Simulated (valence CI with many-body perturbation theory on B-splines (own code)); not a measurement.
E1 transitions of Ts103+

Calculated by configuration interaction combined with many-body perturbation theory (CI+MBPT): four valence electrons over a frozen Dirac-Fock core [Ne], radial functions for each j: 11 s, 11 p, 10 d, 8 f, 5 g, 2 h, with the one-electron correlation potential Σ1 (screened to all orders), the two-electron term Σ2, the three-electron term Σ3, Breit, model QED; selected single and double excitations, second order for the rest, scaled by the run's own slope (own B-spline code, finite nucleus).

The last digits are not significant, and no measured levels were compared; by estimate large intervals hold to a few tenths of a per cent, small ones and those within an open d or f shell to about a per cent. Among the levels kept, up to 930 cm⁻¹ of a level comes from second order outside the variational space, and about a tenth of that is noise between levels of different J, which matters for small intervals. The start configuration was taken from a lighter ion of the sequence.

Lines 201 to 250 of 560 in falling wavelength, among levels below 104770 × 10³ cm⁻¹, chosen from the strongest by gf and those to the six lowest levels. Wavelengths and rates use the calculated energies. Electric multipoles are in the length gauge, E1 and E2 with the static RPA response of the core. Weak lines are less certain than strong ones. Lines between different terms over intervals too small for the method are left out, as are lines whose strength nearly cancels. The highest levels of a list are the least certain.

Levels are named by their leading jj configuration (3d3/2^4 stands for four electrons in 3d with j = 3/2), which in mixed levels can hold well under half, so a name can repeat and another be missing. Letters in brackets count levels of one name in rising energy.

| λ vac (Å) | Upper | Lower | A (s⁻¹) | log gf | Branch % |
| --- | --- | --- | --- | --- | --- |
| 2.956 | (3p1/2 3p3/2^2 3d3/2) J=0 | (3s 3p1/2 3p3/2 3d3/2) J=1 [b] | 9.88e+13 | -0.89 | 26.5 |
| 2.956 | (3s 3p1/2 3p3/2 3d5/2) J=3 [b] | (3s^2 3p1/2 3d5/2) J=3 | 3.14e+13 | -0.54 | 85.1 |
| 2.954 | (3s 3p1/2 3d3/2 3d5/2) J=2 [a] | (3s 3p1/2^2 3d5/2) J=2 | 2.29e+13 | -0.83 | 81.1 |
| 2.954 | (3p1/2 3p3/2^2 3d3/2) J=3 [a] | (3s 3p1/2 3p3/2 3d3/2) J=3 [c] | 1.29e+13 | -0.93 | 3.0 |
| 2.953 | (3s 3p1/2 3p3/2^2) J=3 | (3s^2 3p1/2 3p3/2) J=2 | 4.35e+13 | -0.40 | 99.0 |
| 2.953 | (3p1/2 3p3/2^2 3d3/2) J=4 | (3s 3p1/2 3p3/2 3d3/2) J=3 [c] | 1.89e+13 | -0.65 | 4.9 |
| 2.951 | (3s 3p1/2 3d3/2^2) J=2 [a] | (3s 3p1/2^2 3d3/2) J=2 | 1.51e+13 | -1.01 | 96.4 |
| 2.949 | (3p1/2^2 3p3/2^2) J=2 | (3s^2 3p1/2 3d3/2) J=2 | 5.71e+12 | -1.43 | 5.0 |
| 2.949 | (3s 3p1/2 3p3/2 3d5/2) J=4 [b] | (3s^2 3p1/2 3d5/2) J=3 | 1.65e+13 | -0.71 | 81.1 |
| 2.949 | (3p1/2 3p3/2^2 3d3/2) J=2 [a] | (3s 3p1/2 3p3/2 3d3/2) J=2 [b] | 8.29e+13 | -0.27 | 24.5 |
| 2.946 | (3p1/2 3p3/2^3) J=1 | (3s 3p1/2 3p3/2^2) J=1 [b] | 1.76e+14 | -0.16 | 44.2 |
| 2.944 | (3s 3p1/2 3p3/2 3d5/2) J=2 [b] | (3s^2 3p1/2 3d5/2) J=3 | 3.57e+13 | -0.63 | 79.1 |
| 2.943 | (3p1/2 3p3/2^2 3d3/2) J=3 [a] | (3s 3p1/2 3p3/2 3d3/2) J=3 [b] | 1.14e+13 | -0.99 | 2.6 |
| 2.943 | (3p1/2 3p3/2^2 3d3/2) J=1 [a] | (3s 3p1/2 3p3/2 3d3/2) J=2 [b] | 4.38e+13 | -0.77 | 11.3 |
| 2.942 | (3p1/2 3p3/2^2 3d3/2) J=4 | (3s 3p1/2 3p3/2 3d3/2) J=3 [b] | 2.48e+14 | 0.46 | 64.5 |
| 2.942 | (3p1/2 3p3/2^2 3d3/2) J=1 [b] | (3s 3p1/2 3p3/2 3d3/2) J=0 [b] | 1.15e+14 | -0.35 | 22.7 |
| 2.940 | (3s 3p1/2 3p3/2 3d3/2) J=2 [a] | (3s 3p1/2^2 3p3/2) J=2 | 2.22e+12 | -1.84 | 12.1 |
| 2.940 | (3s 3p3/2^2 3d3/2) J=1 [b] | (3s^2 3p3/2 3d3/2) J=0 | 5.28e+13 | -0.69 | 11.1 |
| 2.940 | (3s 3p3/2^2 3d3/2) J=2 [a] | (3s 3p1/2 3p3/2^2) J=1 [a] | 1.49e+13 | -1.01 | 5.0 |
| 2.939 | (3p1/2^2 3p3/2 3d5/2) J=4 | (3s 3p1/2^2 3d5/2) J=3 | 6.57e+13 | -0.12 | 97.9 |
| 2.938 | (3s 3p3/2^2 3d3/2) J=1 [b] | (3s^2 3p3/2 3d3/2) J=1 | 3.26e+13 | -0.90 | 6.8 |
| 2.938 | (3s 3p3/2^2 3d3/2) J=1 [b] | (3s^2 3p3/2 3d3/2) J=2 | 1.32e+14 | -0.29 | 27.7 |
| 2.938 | (3p1/2^2 3p3/2 3d5/2) J=2 | (3s 3p1/2^2 3d5/2) J=2 | 4.35e+13 | -0.55 | 60.4 |
| 2.937 | (3p1/2 3p3/2^2 3d3/2) J=2 [b] | (3s 3p1/2 3p3/2 3d3/2) J=2 [c] | 3.02e+13 | -0.71 | 6.3 |
| 2.937 | (3s 3p1/2 3p3/2 3d3/2) J=2 [d] | (3s^2 3p1/2 3d3/2) J=1 | 1.68e+14 | 0.04 | 29.0 |
| 2.936 | (3s 3p3/2^2 3d3/2) J=2 [a] | (3s 3p1/2 3p3/2^2) J=2 [b] | 1.65e+14 | 0.03 | 54.8 |
| 2.936 | (3s 3p1/2 3p3/2 3d5/2) J=4 [c] | (3s^2 3p1/2 3d5/2) J=3 | 1.11e+14 | 0.11 | 96.5 |
| 2.935 | (3s 3p3/2 3d3/2^2) J=2 [c] | (3s^2 3d3/2^2) J=2 | 1.74e+14 | 0.05 | 19.5 |
| 2.935 | (3s 3p3/2 3d3/2^2) J=1 [b] | (3s^2 3d3/2^2) J=2 | 1.18e+14 | -0.34 | 13.6 |
| 2.935 | (3p1/2^2 3p3/2^2) J=2 | (3s 3p1/2^2 3p3/2) J=1 | 8.02e+13 | -0.29 | 70.5 |
| 2.933 | (3s 3p1/2 3p3/2^2) J=0 | (3s^2 3p1/2 3p3/2) J=1 | 7.46e+13 | -1.02 | 99.5 |
| 2.933 | (3s 3p1/2 3p3/2 3d5/2) J=3 [c] | (3s^2 3p1/2 3d5/2) J=2 | 1.77e+14 | 0.20 | 93.7 |
| 2.932 | (3s 3p1/2 3p3/2 3d3/2) J=1 [d] | (3s^2 3p1/2 3d3/2) J=1 | 7.07e+13 | -0.56 | 11.6 |
| 2.932 | (3p1/2 3p3/2^2 3d3/2) J=3 [a] | (3s 3p1/2 3p3/2 3d3/2) J=2 [b] | 1.64e+14 | 0.17 | 38.0 |
| 2.932 | (3p1/2 3p3/2^2 3d3/2) J=1 [b] | (3s 3p1/2 3p3/2 3d3/2) J=2 [d] | 1.09e+14 | -0.37 | 21.5 |
| 2.932 | (3p1/2 3p3/2^2 3d3/2) J=2 [b] | (3s 3p1/2 3p3/2 3d3/2) J=1 [c] | 2.82e+13 | -0.74 | 5.9 |
| 2.932 | (3s 3p3/2^3) J=2 | (3s^2 3p3/2^2) J=2 | 2.50e+14 | 0.21 | 99.3 |
| 2.932 | (3s 3p3/2 3d3/2^2) J=3 [a] | (3s 3p1/2 3p3/2 3d3/2) J=2 [d] | 9.57e+13 | -0.06 | 16.9 |
| 2.931 | (3s 3p3/2 3d3/2^2) J=3 [b] | (3s^2 3d3/2^2) J=2 | 6.31e+14 | 0.76 | 66.2 |
| 2.930 | (3p1/2 3p3/2^3) J=1 | (3s 3p1/2 3p3/2^2) J=1 [a] | 5.78e+13 | -0.65 | 14.5 |
| 2.930 | (3s 3p1/2 3p3/2 3d3/2) J=1 [a] | (3s 3p1/2^2 3p3/2) J=2 | 3.79e+12 | -1.83 | 48.2 |
| 2.929 | (3s 3p3/2 3d3/2^2) J=2 [a] | (3s 3p1/2 3p3/2 3d3/2) J=1 [d] | 3.52e+13 | -0.64 | 6.0 |
| 2.928 | (3s 3p3/2 3d3/2^2) J=1 [c] | (3s^2 3d3/2^2) J=0 | 4.55e+14 | 0.24 | 45.6 |
| 2.928 | (3s 3p1/2 3p3/2 3d5/2) J=1 [b] | (3s^2 3p1/2 3d5/2) J=2 | 8.23e+13 | -0.50 | 93.7 |
| 2.928 | (3p1/2 3p3/2^2 3d3/2) J=2 [b] | (3s 3p1/2 3p3/2 3d3/2) J=1 [b] | 1.03e+14 | -0.18 | 21.4 |
| 2.927 | (3s 3p1/2 3p3/2 3d3/2) J=2 [b] | (3s^2 3p1/2 3d3/2) J=2 | 1.06e+14 | -0.17 | 75.3 |
| 2.927 | (3s 3p1/2 3p3/2 3d3/2) J=0 [b] | (3s^2 3p1/2 3d3/2) J=1 | 1.24e+14 | -0.80 | 24.5 |
| 2.927 | (3p1/2 3p3/2^3) J=1 | (3s 3p1/2 3p3/2^2) J=2 [b] | 8.66e+13 | -0.48 | 21.8 |
| 2.926 | (3p1/2 3p3/2^2 3d3/2) J=2 [c] | (3s 3p1/2 3p3/2 3d3/2) J=1 [c] | 1.76e+13 | -0.95 | 4.6 |
| 2.925 | (3s 3p1/2^2 3p3/2) J=1 | (3s^2 3p1/2^2) J=0 | 7.20e+13 | -0.56 | 99.8 |

Task: How does gf follow from A for the line at 2.929 Å?

Result: gf = 1.4992 × (2J+1)_upper × A / σ², with σ = 34139496 cm⁻¹ and 2J+1 = 5: gf = 0.227.

Timing: the run behind this took 2.3 min on one thread of Intel Xeon Platinum 8488C (Sapphire Rapids). The host was shared, so the time is rough.
